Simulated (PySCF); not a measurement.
**2-ethynyltoluene, C₉H₈**

Molfile (atoms numbered from 1):
```
C9H8
     RDKit          3D

 17 17  0  0  0  0  0  0  0  0999 V2000
   -2.1091    2.4166    0.5476 C   0  0  0  0  0  0  0  0  0  0  0  0
   -1.1922    1.6609    0.2986 C   0  0  0  0  0  0  0  0  0  0  0  0
   -0.1179    0.7653    0.0059 C   0  0  0  0  0  0  0  0  0  0  0  0
    1.1724    1.2733   -0.2150 C   0  0  0  0  0  0  0  0  0  0  0  0
    2.2300    0.4181   -0.5011 C   0  0  0  0  0  0  0  0  0  0  0  0
    2.0054   -0.9557   -0.5688 C   0  0  0  0  0  0  0  0  0  0  0  0
    0.7264   -1.4643   -0.3503 C   0  0  0  0  0  0  0  0  0  0  0  0
   -0.3535   -0.6277   -0.0611 C   0  0  0  0  0  0  0  0  0  0  0  0
   -1.7261   -1.1797    0.1729 C   0  0  0  0  0  0  0  0  0  0  0  0
   -2.9168    3.0895    0.7677 H   0  0  0  0  0  0  0  0  0  0  0  0
    1.3301    2.3520   -0.1580 H   0  0  0  0  0  0  0  0  0  0  0  0
    3.2296    0.8241   -0.6711 H   0  0  0  0  0  0  0  0  0  0  0  0
    2.8298   -1.6367   -0.7930 H   0  0  0  0  0  0  0  0  0  0  0  0
    0.5570   -2.5430   -0.4048 H   0  0  0  0  0  0  0  0  0  0  0  0
   -2.4476   -0.7661   -0.5491 H   0  0  0  0  0  0  0  0  0  0  0  0
   -1.7356   -2.2746    0.0851 H   0  0  0  0  0  0  0  0  0  0  0  0
   -2.0972   -0.9072    1.1734 H   0  0  0  0  0  0  0  0  0  0  0  0
  1  2  3  0
  2  3  1  0
  3  4  2  0
  4  5  1  0
  5  6  2  0
  6  7  1  0
  7  8  2  0
  8  9  1  0
  8  3  1  0
  1 10  1  0
  4 11  1  0
  5 12  1  0
  6 13  1  0
  7 14  1  0
  9 15  1  0
  9 16  1  0
  9 17  1  0
M  END
```

Method used: quadratic response CAM-B3LYP/aug-cc-pVDZ first hyperpolarisability, Taylor convention, gas phase in PySCF. Geometry: PBE0-D3(BJ)/def2-SVP.

(1) Give the tensor of the second harmonic β(−2ω;ω,ω) at 1064 nm in the axes of these coordinates.

Results:

(1) In au, Taylor convention; rows are the first index (the induced dipole):
|  | xx | yy | zz | xy | xz | yz |
| --- | --- | --- | --- | --- | --- | --- |
| x | -26.3 | +30.3 | -3.6 | -63.4 | -2.2 | +12.9 |
| y | -60.4 | -30.5 | -19.2 | +29.6 | +11.9 | -6.0 |
| z | -2.1 | -6.3 | -0.8 | +12.9 | -4.7 | -17.7 |

Norm of βᵢ = ⅓ Σⱼ (βᵢⱼⱼ + βⱼᵢⱼ + βⱼⱼᵢ): 111.5 au, hyper-Rayleigh value 51.6 au.

Run time: the PySCF run behind this (17 atoms in its input) took 70 s on one thread of Arm Neoverse V1, with a peak memory of 1.2 GiB. The host was shared with other jobs.
